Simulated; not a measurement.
Values are calculated unless marked as measured or tabulated.
The radium ion Ra4+, configuration [Hg] 6p4 (the NIST ground configuration).

Level of theory: scalar-relativistic Kohn-Sham, PBE, spin-polarised, spherical densities, finite nucleus; open shells are filled with parallel spins first (spin-orbit coupling, left out, can overturn this in heavy ions); Fermi nuclear charge, rms radius 5.7211 fm (a radial shooting solver on a logarithmic mesh with Libxc functionals).

Energy parts (hartree):
total: -24959.5343
kinetic: 28824.3174
electron-nucleus: -62632.6173
Hartree: 9283.7518
exchange-correlation: -434.9863

Orbitals (lengths in bohr, moments of r in powers of bohr):
| orbital | occ. | eigenvalue (hartree) | <1/r> | <r> |
|---|---|---|---|---|
| 1s up | 1 | -3827.746 | 113.5 | 0.01457 |
| 1s down | 1 | -3827.743 | 113.5 | 0.01457 |
| 2s up | 1 | -704.6771 | 26.72 | 0.06121 |
| 2s down | 1 | -704.6759 | 26.72 | 0.06121 |
| 2p up | 3 | -594.3057 | 22.83 | 0.05640 |
| 2p down | 3 | -594.3037 | 22.83 | 0.05640 |
| 3s up | 1 | -175.8535 | 9.882 | 0.1579 |
| 3s down | 1 | -175.8519 | 9.882 | 0.1579 |
| 3p up | 3 | -144.8278 | 8.774 | 0.1611 |
| 3p down | 3 | -144.8260 | 8.774 | 0.1611 |
| 3d up | 5 | -115.9711 | 8.181 | 0.1463 |
| 3d down | 5 | -115.9694 | 8.181 | 0.1463 |
| 4s up | 1 | -44.18796 | 4.293 | 0.3439 |
| 4s down | 1 | -44.18529 | 4.293 | 0.3439 |
| 4p up | 3 | -34.03032 | 3.816 | 0.3687 |
| 4p down | 3 | -34.02751 | 3.816 | 0.3687 |
| 4d up | 5 | -23.15539 | 3.444 | 0.3842 |
| 4d down | 5 | -23.15227 | 3.444 | 0.3842 |
| 4f up | 7 | -11.40207 | 3.087 | 0.3876 |
| 4f down | 7 | -11.39870 | 3.087 | 0.3876 |
| 5s up | 1 | -10.27726 | 1.892 | 0.7315 |
| 5s down | 1 | -10.26998 | 1.892 | 0.7315 |
| 5p up | 3 | -7.24107 | 1.635 | 0.8248 |
| 5p down | 3 | -7.23392 | 1.635 | 0.8243 |
| 5d up | 5 | -3.91132 | 1.326 | 0.9921 |
| 5d down | 5 | -3.89848 | 1.330 | 0.9883 |
| 6s up | 1 | -2.59894 | 0.8022 | 1.625 |
| 6s down | 1 | -2.54116 | 0.8085 | 1.618 |
| 6p up | 3 | -1.86416 | 0.6629 | 1.934 |
| 6p down | 1 | -1.79894 | 0.6627 | 1.940 |
| 5f up | 0 | -1.11535 | 0.7538 | 1.721 |
| 5f down | 0 | -1.06911 | 0.7644 | 1.707 |
| 7s up | 0 | -1.02104 | 0.3895 | 3.310 |
| 7s down | 0 | -0.99281 | 0.3840 | 3.346 |

The highest occupied level is 6p down at -48.952 eV. The spin density at the nucleus is -19.36 e/bohr^3 (1s -2.04, 2s 0.67, 3s 0.73, 4s 0.40, 5s 1.49, 6s -20.61). Spin moment in Bohr magnetons: 2. The electron density at the nucleus is 4.848e+06 e/bohr^3 (large components only). For comparison, the ionisation energy in NIST's Atomic Spectra Database is 53 eV (theoretical). In exact Kohn-Sham theory the highest level is minus the ionisation energy, but local and semilocal functionals leave it too shallow, through self-interaction and a potential that decays too fast; potentials with the right tail come closer. The density falls to 0.001 e/bohr^3 at r = 3.55 bohr.

Timing: the calculation behind this took 0.3 s of wall time on one thread (processor not recorded).
